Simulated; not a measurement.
The numbers below are computed, except where a source is named.
Task: These are the eigenvalues of the occupied orbitals of an atom or ion with whole-number occupations (eV). Code: a radial shooting solver on a logarithmic mesh with Libxc functionals. Model: Dirac Kohn-Sham, PBE, spin-unpolarised, spherical densities, finite nucleus; Fermi nuclear charge, rms radius of each element as measured or else 0.836 A^(1/3) + 0.57 fm.

orbital  eigenvalue
1s1/2     -95502.27
2s1/2     -19241.19
2p1/2     -18603.46
2p3/2     -16144.17
3s1/2     -6440.745
3p1/2     -6158.096
3p3/2     -5587.202
3d3/2     -5135.002
3d5/2     -5013.093
4s1/2     -3023.299
4p1/2     -2899.114
4p3/2     -2711.941

Which element is it, and in what charge state? The configuration may be excited. Open shells, if any, fill j = l - 1/2 first.

Result: Z = 84, polonium, charge +48: Po48+ in [Kr]. The list shows which subshells hold electrons but not how many an open one holds; the 1s level, -3509.6 hartree, gives Z - s = 83.8 by -(Z - s)^2/2, which with screening and relativity narrows Z to a few neighbours, and the depths of the outer levels then fix element, charge and occupations together.

Time and hardware: the run behind this took 0.08 s on one thread (processor not recorded).
